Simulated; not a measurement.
Reactions of H5OPSSi, SMILES `O[SiH](P)S`.

Isolated molecules relaxed with PBE0-D4/def2-TZVP; ΔE leaves out vibrations. CCSD(T)/CBS is the MP2 limit (def2-TZVPP, def2-QZVPP) plus CCSD(T) − MP2 in def2-TZVPP, frozen cores. This one scheme is used for every species. DFT in def2-TZVPP. B3LYP here is the variant with VWN-RPA as its local correlation; programs differ in this. For Ge outer-core shells are correlated without core-valence functions, which leaves a few kJ/mol of doubt a bond. Scalar relativity is left out up to krypton. One conformer a species, not always the lowest.

```tsv
reaction	PBE0-D4 (kcal/mol)	B3LYP-D4 (kcal/mol)	ωB97M-V (kcal/mol)	PBE-D4 (kcal/mol)	CCSD(T)/CBS(def2) (kcal/mol)
`O[SiH](P)S` + PH₃ → `PP` + `O[SiH2]S`	5.8	5.2	5.4	5.7	5.3
`O[SiH](P)S` + `[CH3][GeH]([SiH3])[Cl]` → `[CH3][GeH]([SiH3])[PH2]` + `O[SiH](S)Cl`	-7.1	-7.1	-7.6	-6.9	-7.9
`O[SiH](P)S` + CH₃SH → `CS[SiH](O)S` + PH₃	-10.1	-10.9	-11.2	-9.8	-10.9
`O[SiH](P)S` + `PS` → `PP` + `O[SiH](S)S`	-8.7	-8.9	-9.3	-8.5	-9.3
`O[SiH](P)S` + `NCS` → `NCSP` + `O[SiH2]S`	-0.9	-1.9	-1.2	-1.4	-0.8
`O[SiH](P)S` + H–F → `O[SiH](F)S` + PH₃	-28.0	-31.8	-32.5	-27.0	-30.6
`O[SiH](P)S` + `N[SiH2]C=O` → `O=C[SiH](O)S` + `N[SiH2]P`	0.5	0.6	0.4	0.4	0.4
`O[SiH](P)S` + `[NH2][Al]([OH])[F]` → `O[SiH](O)S` + `[NH2][Al]([F])[PH2]`	-1.2	-0.6	-1.7	-0.8	-1.0
`O[SiH](P)S` + H₂O → `O[SiH](O)S` + PH₃	-17.8	-20.9	-21.7	-16.6	-20.1
`O[SiH](P)S` + HCl → `O[SiH](S)Cl` + PH₃	-18.4	-20.0	-20.9	-17.5	-19.8
```

Largest T1 diagnostic: 0.014, for `O=C[SiH](O)S`.

Wall times of runs on species here (2 to 13 atoms): PBE-D4/def2-TZVPP single point (23 runs), 0.2 to 3.9 s each; B97M-V/def2-TZVPP single point (20 runs), 0.45 to 15 s each; MP2/def2-QZVPP single point (16 runs), 9 to 35 s each; PBE0-D4/def2-TZVP vibrational analysis (20 runs), 0.8 s to 3.3 min each. They ran on 2 to 4 threads of various AMD EPYC, Arm Neoverse and Intel Xeon processors (where recorded). Some hosts were shared with other jobs. The program was a development build.
